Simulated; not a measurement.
Reactions of CH5BO2Te, SMILES `C[Te]B(O)O`.

Computed with an electronic-structure code on PBE0-D4/def2-TZVP structures; ΔE is electronic, products minus reactants. CCSD(T)/CBS is the MP2 limit (def2-TZVPP, def2-QZVPP) plus CCSD(T) − MP2 in def2-TZVPP, frozen cores. This one scheme is used for every species. DFT in def2-TZVPP. def2 core potentials past Kr. For I, Sb, Te outer-core shells are correlated without core-valence functions, which leaves a few kJ/mol of doubt a bond. Each species was taken in one conformer, which may not be the lowest.

```tsv
reaction	PBE-D4 (eV)	CCSD(T)/CBS(def2) (eV)
`C[Te]B(O)O` + `CCI` → `OB(O)CI` + `C[Te]C`	0.40	0.37
`C[Te]B(O)O` + `CC1C=N1` → `CC1(C)C=N1` + `OB(O)[TeH]`	-0.03	0.01
`C[Te]B(O)O` + `O[SiH2]F` → `C[Te][SiH](O)F` + `OBO`	-0.25	-0.18
`C[Te]B(O)O` + `[SiH3][SiH3]` → `C[Te][SiH2][SiH3]` + `OBO`	-0.30	-0.29
`C[Te]B(O)O` + `OB(O[SiH3])O[SiH3]` → `OB(O)[Te][SiH3]` + `COB(O)O[SiH3]`	0.72	0.95
`C[Te]B(O)O` + `C[Te]C` → `C[Te][Te]C` + `CB(O)O`	-0.79	-0.77
`C[Te]B(O)O` + `[CH3][SbH2]` → `O[B](O)[SbH2]` + `C[Te]C`	0.60	0.62
`C[Te]B(O)O` + `N[SiH](F)F` → `C[Te][SiH](N)F` + `OB(O)F`	-0.06	0.05
`C[Te]B(O)O` + `CC(C)C(C)Cl` → `CC(C)[Te]B(O)O` + `CC(C)Cl`	-0.06	-0.04
`C[Te]B(O)O` + `C=N` → `C[Te]C=N` + `OBO`	0.47	0.58
```

Largest T1 diagnostic: 0.014, for `O[B](O)[SbH2]`.

Wall times of runs on species here: PBE0-D4/def2-TZVP vibrational analysis (18 runs), 11 s to 3.5 min each. They ran on 2 to 4 threads of various AMD EPYC and Arm Neoverse processors (where recorded), plus one NVIDIA H100 GPU for one of the runs. Some shared hosts and GPUs; development build.
